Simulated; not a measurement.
AlH2(nPr) (C3H9Al): single points at one geometry.

```yaml
crystal:
  periodic: [false, false, false]
  atoms:
    - {symbol: Al, position_ang: [1.159804, 1.955129, 0.790611]}
    - {symbol: H, position_ang: [2.754149, 1.977699, 0.818226]}
    - {symbol: H, position_ang: [0.377120, 3.342604, 0.714450]}
    - {symbol: C, position_ang: [0.175741, 0.251789, 0.773293]}
    - {symbol: C, position_ang: [-0.160679, -0.240311, -0.650717]}
    - {symbol: C, position_ang: [-0.928370, -1.560596, -0.666537]}
    - {symbol: H, position_ang: [-0.766879, 0.355841, 1.345182]}
    - {symbol: H, position_ang: [0.760792, -0.530676, 1.293843]}
    - {symbol: H, position_ang: [0.768436, -0.361373, -1.240289]}
    - {symbol: H, position_ang: [-0.754758, 0.525012, -1.186029]}
    - {symbol: H, position_ang: [-1.883376, -1.465446, -0.123586]}
    - {symbol: H, position_ang: [-1.154892, -1.891369, -1.693511]}
    - {symbol: H, position_ang: [-0.347087, -2.358293, -0.174946]}
basis:
  gaussian: {orbitals: def2-SVP, initial_orbitals: start.molden}
hamiltonian: {xc: pbe, dispersion: d4}
scf: {omitted_lower_state_checks: [starts]}
output: {orbitals: {seedname: orbitals}}
```

The file start.molden holds the orbitals of an earlier run on this structure, at another level or in another basis.

```sh
$ dft run in.yaml --threads 4 --pin off --events-out ev --progress --plain --max-ram 3916MiB
```

Shortened log:

```
Functional definition: PBE
  name "PBE"
  cite "Perdew, Burke & Ernzerhof, Phys. Rev. Lett. 77, 3865 (1996) doi:10.1103/PhysRevLett.77.3865"
  parent pbe
  parameter kappa = 0.804
  parameter beta = 0.06672455060314922
  exchange = pbe_x(kappa = kappa, mu = beta*pi^2/3)
  correlation = pbe_c(beta = beta)
these checks for a lower state are left out or cut short: starts
1189 factors; their error is unknown
mean field evaluation 1: about -9841.0974 eV, gradient 6.9e0 eV
mean field evaluation 2: about -9841.2304 eV, gradient 1.0e-1 eV
mean field evaluation 4: about -9841.1746 eV, gradient 1.7e-4 eV
mean field -9841.17457186 eV, -361.6564949282 hartree, gradient 1.6e-5 eV, S^2 0.000000; 0 other end points of the search recorded, 0 dependent functions left out
reference -9841.17461390 eV, -361.6564964730 hartree; 20, 20 occupied and 85, 85 virtual orbitals, 1189 factors
Total energy: -9841.39371607 eV, -361.6645483293 hartree
Checks for a lower state left out: starts
```

Run time 0.85 s (4 threads of Intel Xeon Platinum 8259CL on a shared host).

First input, but with `gaussian: {orbitals: def2-TZVP, initial_orbitals: start.molden}`, `correlation: {method: mp2}` and without the key `hamiltonian` (abridged; 1.6 s):

```
Functional definition: HF
mean field -9817.62878076 eV, -360.7912030651 hartree, gradient 1.4e-6 eV, S^2 0.000000
8 core orbitals not correlated: weight in the atoms' cores, before any rotation towards them, 1.000 or more for the frozen orbitals, at most 0.000 for the correlated occupied ones
second order -16.12974547 eV of doubles, -0.00000000 eV of singles
Total energy: -9833.75852622 eV, -361.3839602778 hartree
Checks for a lower state left out: starts
```

The first input with `gaussian: {orbitals: def2-TZVP, initial_orbitals: start.molden}`, `hamiltonian: {xc: {name: revPBE}, dispersion: d4}` (abridged; 1.4 s):

```
Functional definition: revPBE
mean field -9853.23913297 eV, -362.0998593714 hartree, gradient 9.3e-6 eV, S^2 0.000000
Total energy: -9853.95900791 eV, -362.1263142872 hartree
Checks for a lower state left out: starts
```

The first input with `gaussian: {orbitals: def2-TZVP, initial_orbitals: start.molden}`, `hamiltonian: {xc: hf}` (abridged; 0.9 s):

```
Functional definition: HF
mean field -9817.62870879 eV, -360.7912004201 hartree, gradient 1.3e-5 eV, S^2 0.000000
Total energy: -9817.62870879 eV, -360.7912004201 hartree
Checks for a lower state left out: starts
```

As the first input, with `gaussian: {orbitals: def2-TZVP, initial_orbitals: start.molden}`, `hamiltonian: {xc: r2scan, dispersion: d4}` (abridged; 2.3 s):

```
Functional definition: r2SCAN
mean field -9852.78566487 eV, -362.0831947258 hartree, gradient 1.5e-5 eV, S^2 0.000000
Total energy: -9852.84153755 eV, -362.0852480092 hartree
Checks for a lower state left out: starts
```

As the first input, with `gaussian: {orbitals: STO-3G}`, `hamiltonian: {xc: hf}` (abridged; 0.15 s):

```
Functional definition: HF
mean field -9700.07109236 eV, -356.4710376999 hartree, gradient 3.3e-5 eV, S^2 0.000000
Total energy: -9700.07109236 eV, -356.4710376999 hartree
Checks for a lower state left out: starts
```

The first input with `gaussian: {orbitals: def2-TZVPD, initial_orbitals: start.molden}` (abridged; 2 s):

```
Functional definition: PBE
mean field -9847.07956476 eV, -361.8734994147 hartree, gradient 1.2e-5 eV, S^2 0.000000
Total energy: -9847.29872706 eV, -361.8815534807 hartree
Checks for a lower state left out: starts
```

Geometry: r2SCAN-D4/def2-SVP.

Correlated methods freeze 8 core orbitals.
